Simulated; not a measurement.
Reactions of CH₇BOSi (`B[SiH2]OC`).

Gas-phase electronic energies from the program, PBE0-D4/def2-TZVP geometries. CCSD(T)/CBS adds triple-zeta CCSD(T) − MP2 to the extrapolated MP2 energy (def2 sets, frozen cores). This one scheme is used for every species. No spin–orbit coupling; open shells (•) take unrestricted orbitals. Elements past krypton have def2 core potentials. For Sn outer-core shells are correlated without core-valence functions, which leaves a few kJ/mol of doubt a bond. Each species was taken in one conformer, which may not be the lowest. Close contacts that the SMILES don't draw, and that count in the energies: S···B 2.10 Å in `BC([SiH3])=S`.

**Question.** Order these by ΔE at CCSD(T)/CBS, lowest first. (Best estimate.)
A. `B[SiH2]OC` → `OBC[SiH3]`
B. `B[SiH2]OC` + `Cl[SiH2][SnH3]` → `B[SiH](Cl)[SnH3]` + `CO[SiH3]`
C. `B[SiH2]OC` → `[BH2]`• + `CO[SiH2]`•
D. `B[SiH2]OC` + NH₃ → `B[SiH2]N` + CH₃OH
E. `B[SiH2]OC` + `[OH][Al]([Cl])[Cl]` → `B[O][Al]([Cl])[Cl]` + `CO[SiH3]`
F. `B[SiH2]OC` → `BCO[SiH3]`
G. `B[SiH2]OC` + `FBO[SiH2][SiH3]` → `B[SiH2]OBF` + `CO[SiH2][SiH3]`
H. `B[SiH2]OC` + `[SiH3]C=S` → `BC([SiH3])=S` + `CO[SiH3]`

**Answer.** A (-197.4 kJ/mol), E (-160.1 kJ/mol), H (-69.6 kJ/mol), F (-23.8 kJ/mol), B (-14.0 kJ/mol), G (+0.5 kJ/mol), D (+46.5 kJ/mol), C (+379.3 kJ/mol).

Largest T1 diagnostic: 0.020, for `BC([SiH3])=S`.

Wall times of runs on species here (3 to 12 atoms): PBE0-D4/def2-TZVP relaxation (18 runs), 2.3 s to 3 min each; PBE0-D4/def2-TZVP vibrational analysis (17 runs), 1.7 s to 3.4 min each. They ran on 2 to 4 threads of various AMD EPYC, Arm Neoverse and Intel Xeon processors (where recorded). Some hosts were shared with other jobs. The program was a development build.
